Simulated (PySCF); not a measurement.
Compound: C3ClF4O (charge +1).
Cartesian coordinates in Å at the GFN2-xTB, normal-mode sample at 300 K level; atoms count from 1:
```
atom  x, y, z in Å
O1     2.425   -1.202   -0.053
C2     1.644   -0.399    0.090
C3     0.455    0.464    0.296
F4     0.587    1.637   -0.379
F5     0.189    0.593    1.611
C6    -1.039   -0.197   -0.328
F7    -1.042   -1.427    0.280
F8    -0.919   -0.385   -1.582
Cl9   -2.267    0.898    0.031
```

Method used: TDDFT PBE0/def2-SVPD, vertical, gas phase, core orbitals frozen in the response in PySCF. This is a thermally displaced structure (GFN2-xTB, normal-mode sample at 300 K), isolated ion.

Ground-to-excited transition dipoles (e·a0, same axes as the geometry; the sign carries no meaning), for the states with f of 0.002 or more among the lowest 5:

```csv
state,E (eV),μx,μy,μz
S3,4.302,0.270,-0.052,0.018
S4,4.520,1.202,-0.312,0.054
S5,4.877,-0.611,0.068,-0.108
```

(1) Work out the oscillator strengths.

(2) Which bond between heavy atoms lies closest to the direction of the S4 transition dipole?

(3) What angle do the transition dipoles of S4 and S5 make?

(4) What peak molar absorption coefficient would the strongest computed level give as a lone Gaussian band 0.4 eV wide at half height?

Results:

(1) f = (2/3) ΔE |μ|² with ΔE in hartree (27.2114 eV).

```tsv
state	|μ|² (au)	|μ| (D)	f
S3	0.076	0.70	0.008
S4	1.546	3.16	0.171
S5	0.389	1.59	0.046
```

(2) C2–C3, at 24° from it; next C6–Cl9 at 31°.

(3) |cos θ| = |μa·μb| / (|μa| |μb|) = 0.98, so θ ≈ 11° (taken between 0 and 90°, since the signs are arbitrary).

(4) ε(max) = 2.175×10⁸ f / FWHM, with the width in cm⁻¹. S4: 2.175×10⁸ × 0.1712 / 3226 ≈ 12000 L mol⁻¹ cm⁻¹.

Time and hardware: the TDDFT PBE0/def2-SVPD run behind this (9 atoms in its input) needed 49 s of wall time on one thread of Arm Neoverse N1, with a peak memory of 0.82 GiB. The host was shared with other jobs.
